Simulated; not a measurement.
System: SeCl$_{2}$, charge 0, multiplicity 3. SMILES of the parent species: Cl[Se]Cl
Coordinates optimised at B3LYP-D3(BJ)/def2-TZVP:
```
Se
Cl 1 2.2827
Cl 1 2.2827 2 151.67
```
Charge 0, spin multiplicity 3.

Parts of the frozen-core correlation energy in def2-TZVPP (hartree). Frozen orbitals: 24; correlated occupied orbitals by spin: 11 and 9; virtual: 97 and 99.

| term | value |
|---|---|
| reference (HF) | -3318.83078 |
| MP2 opposite-spin | -0.38160 |
| MP2 same-spin | -0.13352 |
| CCSD correlation | -0.55781 |
| (T) | -0.02924 |
| T1 diagnostic | 0.028 |
| largest doubles amplitude | 0.057 |
| <S^2> of the reference | 2.030 |
